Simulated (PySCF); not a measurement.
A series of derivatives of C1CS[SiH2]O1

Parent skeleton `[CH2:1]1[CH2:2][S:3][SiH2:4][O:5]1`; one hydrogen on atom 2 is replaced by X. Hydrogens on one atom are averaged.

Computational details: GIAO PBE0/pcSseg-1 shieldings, structure optimised with GFN2-xTB, in PySCF (isolated molecule, fast rotation and ring inversion assumed for equivalent nuclei, one conformer, no relativistic terms).

Chemical shifts δ = σref − σ; $^{13}$C and $^{29}$Si and $^{1}$H against TMS; $^{33}$S against CS2; $^{17}$O vs H2O, all at this level.

Parent (X = H): C1 70.8, C2 36.8, S3 -171.8, Si4 4.0, O5 38.7, H(C1) 4.11, H(C2) 2.90, H(Si4) 5.48 ppm. Effects are Δδ = δ(X) − δ(H), positive for deshielding.

Four derivatives gave (Δδ, ppm):
```json
{"compound": "1", "C1": "+2.9", "C2": "+56.4", "S3": "+48.6", "Si4": "+3.6", "O5": "-8.3", "H(C1)": "-0.06", "H(C2)": "+3.03", "H(Si4)": "+0.20"}
{"compound": "2", "C1": "+6.3", "C2": "+5.7", "S3": "+103.9", "Si4": "-1.2", "O5": "-4.6", "H(C1)": "+0.06", "H(C2)": "+0.92", "H(Si4)": "+0.09"}
{"compound": "3", "C1": "+4.1", "C2": "+13.2", "S3": "+89.2", "Si4": "-0.4", "O5": "-3.9", "H(C1)": "+0.25", "H(C2)": "+1.37", "H(Si4)": "+0.19"}
{"compound": "4", "C1": "+5.8", "C2": "+21.8", "S3": "+73.4", "Si4": "+2.7", "O5": "+8.9", "H(C1)": "+0.02", "H(C2)": "+1.65", "H(Si4)": "+0.11"}
```

Problem. Their substituents are 2-furyl, OiPr, SSiH3, propynyl. Which is which?

Solution. 1: X = OiPr (CC(C)O[C@@H]1CO[SiH2]S1); 2: X = propynyl (CC#C[C@@H]1CO[SiH2]S1); 3: X = 2-furyl (c1coc([C@@H]2CO[SiH2]S2)c1); 4: X = SSiH3 ([SiH3]S[C@H]1CO[SiH2]S1).

Experimental scales use liquid or dissolved standards, which lie at an offset from isolated H2O (liquid H2O: subtract about 36 ppm).

Cost: 5 timed runs behind this (PBE0/pcSseg-1 NMR shielding; inputs of 11 to 21 atoms) took 16 to 98 s of wall time each (median 43 s), on one thread of Arm Neoverse N1 or Arm Neoverse V1. The hosts were shared with other jobs.
